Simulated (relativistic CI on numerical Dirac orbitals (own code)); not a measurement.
# Og XCIV: sensitivity of the levels to the model

Base calculation: Dirac-Coulomb-Breit CI, orbitals from a KLI potential per configuration, a model potential for QED, unscaled Slater integrals.

Configurations in the expansion (outside the closed core [Ne]): 3s²3p⁶3d⁷, 3s²3p⁵3d⁸, 3s²3p⁴3d⁹, 3s3p⁶3d⁸, 3s²3p⁶3d⁶4s, 3p⁶3d⁹, 3s3p⁵3d⁹, 3s²3p⁶3d⁶4p, 3s²3p⁶3d⁶4d, 3s²3p⁴3d⁸4s, 3s²3p⁵3d⁷4s, 3s²3p⁶3d⁵4s², 3s²3p⁶3d⁶4f, 3s²3p⁴3d⁸4p, 3s²3p⁶3d⁵4s4p, 3s²3p⁵3d⁷4p, 3s²3p⁴3d⁸4d, 3s²3p⁶3d⁵4s4d, 3s²3p⁶3d⁵4p², 3s²3p⁵3d⁶4s², 3s²3p⁶3d⁶5s, 3s²3p⁵3d⁷4d, 3s3p⁵3d⁸4s, 3s²3p⁶3d⁶5p, 3s²3p⁵3d⁷4f, 3s²3p⁶3d⁶5d, 3s²3p⁶3d⁶5f, 3s3p⁶3d⁷4s, 3s3p⁵3d⁸4d, 3s²3p⁵3d⁷5s, 3s3p⁶3d⁷4p, 3p⁶3d⁸4s, 3p⁶3d⁸4p, 3p⁶3d⁷4s². Levels of other configurations are missing.

The lowest level and the first level of each name with at least 55 % of one term (blank where a level has no safe partner in the second run):

| Level | Base (eV) | Shift (eV) |
| --- | --- | --- |
| 3s²3p⁶3d⁷ ⁴F9/2 | 0.00 | 0.00 |
| 3s²3p⁶3d⁷ ⁴F7/2 | 615.61 | -0.50 |
| 3s²3p⁶3d⁷ ²H11/2 | 636.27 | -0.58 |
| 3s²3p⁶3d⁷ ²F7/2 | 655.22 | +0.05 |
| 3s²3p⁶3d⁷ ²F5/2 | 662.17 | +0.18 |
| 3s²3p⁶3d⁷ ²D3/2 | 699.89 | +1.24 |
| 3s²3p⁶3d⁷ ⁴F5/2 | 1242.66 | -0.67 |
| 3s²3p⁵3d⁸ ⁴G°11/2 | 1264.49 | -1.57 |
| 3s²3p⁵3d⁸ ⁴F°9/2 | 1297.99 | -0.78 |
| 3s²3p⁵3d⁸ ²P°1/2 | 1323.76 | -0.49 |
| 3s²3p⁵3d⁸ ²P°3/2 | 1353.07 | -0.30 |
| 3s²3p⁵3d⁸ ⁴G°9/2 | 1892.06 | -1.72 |
| 3s²3p⁵3d⁸ ²H°11/2 | 1924.03 | -1.67 |
| 3s²3p⁵3d⁸ ²G°9/2 | 1963.41 | -1.01 |

At this charge energies of transitions that change n are usually good to better than 1 %, and those within a shell (Δn = 0) to a few per cent.

**Question.** One thing was changed in a second run, which moved the levels as shown. Which?
A. configuration mixing switched off
B. P86 correlation estimate
C. Breit term removed
D. QED terms removed

**Answer.** A. Configuration mixing switched off. Without mixing, levels that were pushed by configurations of the same parity and J return to their single-configuration places.

LS names give the leading component of a level, which can be under half, so a name can repeat, a term be missing and a line seem to break the LS rules.

Of two timed runs behind this, the shorter took 10 s of wall time and the longer 12 s, on one thread (processor not recorded).
